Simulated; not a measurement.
**Relative stability**

The two ends of one reaction step of CH$_{4}$BFO, singlet (PBE0-D4/def2-TZVP).

A:

| atom | x (Å) | y (Å) | z (Å) |
| --- | --- | --- | --- |
| B1 | -0.4608 | -0.6853 | 0.6832 |
| F2 | 0.7750 | -0.5759 | -2.2044 |
| O3 | -0.6191 | 0.2370 | 1.6144 |
| C4 | 0.0326 | 0.7288 | 0.3671 |
| H5 | 0.4746 | -0.3584 | -1.3486 |
| H6 | -0.6860 | -1.8340 | 0.5242 |
| H7 | -0.5785 | 1.4528 | -0.1643 |
| H8 | 1.0622 | 1.0351 | 0.5283 |

B:

| atom | x (Å) | y (Å) | z (Å) |
| --- | --- | --- | --- |
| B1 | -0.5629 | -1.2276 | -0.0379 |
| F2 | -0.0913 | -1.3835 | -1.2752 |
| O3 | -0.3381 | -0.1047 | 0.6548 |
| C4 | 0.4049 | 0.9874 | 0.1388 |
| H5 | 0.7412 | 0.8057 | -0.8831 |
| H6 | -1.1973 | -2.1072 | 0.4591 |
| H7 | -0.2269 | 1.8766 | 0.1613 |
| H8 | 1.2704 | 1.1535 | 0.7821 |

Program: an electronic-structure code. Basis: def2-TZVPP. Cores are frozen in the correlated methods. B3LYP uses VWN-RPA correlation.

Which structure is lower at CCSD(T), and by how much? (An estimate is asked for; the value comes from the calculation.)

By the calculation: B, by 3.073 eV (electronic energy, against the other). By their contacts, A is a complex of CH₃BO ([BH]1[CH2][O]1) + HF and B is CH₄BFO ([CH3][O][BH][F]).

All methods give the same order:

```json
{"method": "SPW92", "E(B) − E(A) (eV)": "-3.057"}
{"method": "PBE-D4", "E(B) − E(A) (eV)": "-2.864"}
{"method": "BLYP-D4", "E(B) − E(A) (eV)": "-2.972"}
{"method": "r2SCAN-D4", "E(B) − E(A) (eV)": "-3.059"}
{"method": "B97M-V", "E(B) − E(A) (eV)": "-3.093"}
{"method": "PBE0-D4", "E(B) − E(A) (eV)": "-3.027"}
{"method": "B3LYP-D4", "E(B) − E(A) (eV)": "-3.111"}
{"method": "r2SCAN0-D4", "E(B) − E(A) (eV)": "-3.159"}
{"method": "BHLYP-D4", "E(B) − E(A) (eV)": "-3.329"}
{"method": "CAM-B3LYP-D4", "E(B) − E(A) (eV)": "-3.202"}
{"method": "wB97X-V", "E(B) − E(A) (eV)": "-3.092"}
{"method": "wB97M-V", "E(B) − E(A) (eV)": "-3.068"}
{"method": "B2PLYP", "E(B) − E(A) (eV)": "-3.103"}
{"method": "PBE-QIDH", "E(B) − E(A) (eV)": "-3.121"}
{"method": "RPA on PBE", "E(B) − E(A) (eV)": "-3.011"}
{"method": "HF", "E(B) − E(A) (eV)": "-3.513"}
{"method": "MP2", "E(B) − E(A) (eV)": "-3.035"}
{"method": "CCSD", "E(B) − E(A) (eV)": "-3.142"}
{"method": "CCSD(T)", "E(B) − E(A) (eV)": "-3.073"}
```

No T1 diagnostic of these runs exceeds 0.015.

Labels in which every atom is bracketed show which atoms are joined, not bond orders.

For scale, one of the runs: CCSD(T)/def2-TZVPP, 180 basis functions, launched by `dft run in.yaml --threads 2 --pin off --events-out ev --progress --plain --max-ram 4352MiB`. The run took 51 s on 2 CPU threads (shared host), with 1.9 GiB of host memory at its peak.
